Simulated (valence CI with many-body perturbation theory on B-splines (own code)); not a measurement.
**Questions on Lv103+**

Level of theory: relativistic CI+MBPT: three valence electrons over a frozen Dirac-Fock core [Ne], radial functions for each j: 11 s, 11 p, 9 d, 7 f, 5 g, 2 h, 1 i, with the one-electron correlation potential Σ1, the two-electron term Σ2, the three-electron term Σ3, Breit, model QED; selected CI, second order for the rest (own B-spline code, finite nucleus).

No measured spectrum was set against this ion. As an estimate, large intervals hold to a few tenths of a per cent, small ones and those within an open d or f shell to about a per cent. The start configuration was taken from a lighter ion of the sequence.

Levels are named by their leading jj configuration (3d3/2^4 stands for four electrons in 3d with j = 3/2), which in mixed levels can hold well under half, so a name can repeat and another be missing.

Rates and lifetimes use the calculated energies. Strong lines usually hold to 10 to 20 %, long lifetimes can be off by a factor of two.

Question: What is the ground level?

Answer: (3s^2 3p1/2) J=1/2, composition 100 % 3s2.3p 2P°, g = 0.607.

Question: What is the ionisation energy?

Answer: 21684 eV.

Question: Among levels below 76766 × 10³ cm⁻¹, which E1 lines absorb most strongly from the ground level?

Answer: to (3s^2 3d3/2) J=3/2 at 0.2990 nm, f = 1.15; to (3s 3p1/2 3p3/2) J=1/2 at 0.3042 nm, f = 0.426; to (3s 3p1/2 3p3/2) J=3/2 at 0.3061 nm, f = 0.167.

Question: Where does the other parity begin?

Answer: At (3s 3p1/2^2) J=1/2, 2651.5 × 10³ cm⁻¹.

Question: What are the static dipole polarisabilities of the lowest levels?

Answer: (3s^2 3p1/2) J=1/2 0.000221 bohr³, of which the core gives 5.28e-06.

Question: How well does LS coupling describe the low levels?

Answer: Among the lowest 20 levels the leading LS term, summed over configurations, holds 60 % on average. For single configurations the figures are 57 % in LS and 94 % in jj coupling. Terms mix most in the J = 3/2 level at 36090 × 10³ cm⁻¹, where the leading one holds 37 %.

Time and hardware: the run behind this took 1.8 min of wall time on one thread of Intel Xeon at 2.6 GHz (Ice Lake). The host was shared with other jobs.
